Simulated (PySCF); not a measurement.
## Ionisation energy of Fr⁷⁴⁺ by level of theory

Fr⁷⁴⁺ [Ne] 3s2 3p1 [3p1/2^1, M_J = 1/2] → Fr⁷⁵⁺ [Ne] 3s2, as a difference of total energies. Calculation: PySCF 2.14, in an uncontracted even-tempered set (17 s from 28 bohr⁻², ratio 2.4; 14 p from 37 bohr⁻², ratio 2.4; 4 d from 120 bohr⁻², ratio 2.6; 4 f from 180 bohr⁻², ratio 2.6); the two-component X2C-1e Hamiltonian. Correlated levels: 1s2 frozen; the 44 highest virtual spinors dropped. "Screened" scales the spin-orbit matrix elements by Boettger's factors to mimic the two-electron term; Breit and QED terms are absent.

```csv
method,ionisation energy (eV)
GHF (spin-free),9496.6
GMP2 (spin-free),9497.3
GHF (screened spin-orbit),10082.7
GMP2 (screened spin-orbit),10082.6
```

Breit and QED terms and the two-electron picture change are absent.

The spin-free rows lack the spin-orbit shift.

For comparison: 10070 ± 90 eV (theoretical estimate listed by NIST; NIST Atomic Spectra Database, ionization energies).
